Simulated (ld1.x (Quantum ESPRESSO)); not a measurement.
## Scattering properties, PAW potential for boron

boron, PAW, made with ld1.x (Quantum ESPRESSO) 7.5 (PBEsol, scalar-relativistic). Core [He], reference 2s2 2p1. Waves: 2s (bound): rcut 1.05, rcutus 1.25 bohr; 2s channel at 0.5 Ry: rcut 1.05, rcutus 1.25 bohr; 2p (bound): rcut 2.30, rcutus 2.75 bohr; 2p channel at 0.35 Ry: rcut 2.30, rcutus 2.75 bohr. Local part: all-electron potential smoothed inside 1.20 bohr (lloc = -1). Core correction: Bessel-smoothed model core, default radius (core density twice the valence density). Augmentation charge: BESSEL, radius 1.00 bohr.

The phase is arctan(r·u′/u) with u = r·R(r), unwrapped; energies in Ry, scanned from -3 to 5 Ry. A pole is an energy at which the radial function vanishes at the test radius. The pseudo phase is shifted by a multiple of π to meet the all-electron one at the reference energy, and phase errors are pseudo minus all-electron; the curves can meet again beyond the range given. Levels narrower than the energy grid can be missing from the lists of poles.

| channel | radius (bohr) | reference energy (Ry) | poles, all-electron | poles, pseudo | unbroken range about the reference energy with phases within 0.05 rad | phase error 1 Ry above the reference energy (rad) |
| --- | --- | --- | --- | --- | --- | --- |
| s | 3.00 | -0.69 | -0.36, 3.89 | -0.36, 3.88 | the whole range | +0.000 |
| p | 3.00 | -0.26 | 0.12, 3.66 | 0.12, 2.27 | below 1.2 | -0.001 |

Phases in the s channel:

```tsv
E (Ry)	all-electron	pseudo
-3.00	1.357	1.357
-2.52	1.330	1.330
-2.04	1.287	1.287
-1.56	1.203	1.203
-1.08	0.881	0.881
-0.60	-1.306	-1.306
-0.12	-1.683	-1.683
0.36	-1.833	-1.833
0.84	-2.038	-2.038
1.32	-2.641	-2.641
1.80	-3.950	-3.950
2.28	-4.407	-4.407
2.76	-4.562	-4.563
3.24	-4.643	-4.643
3.72	-4.696	-4.697
4.20	-4.739	-4.740
4.68	-4.780	-4.781
```

Timing: the calculation behind this took 1.8 s of wall time on one thread (processor not recorded).
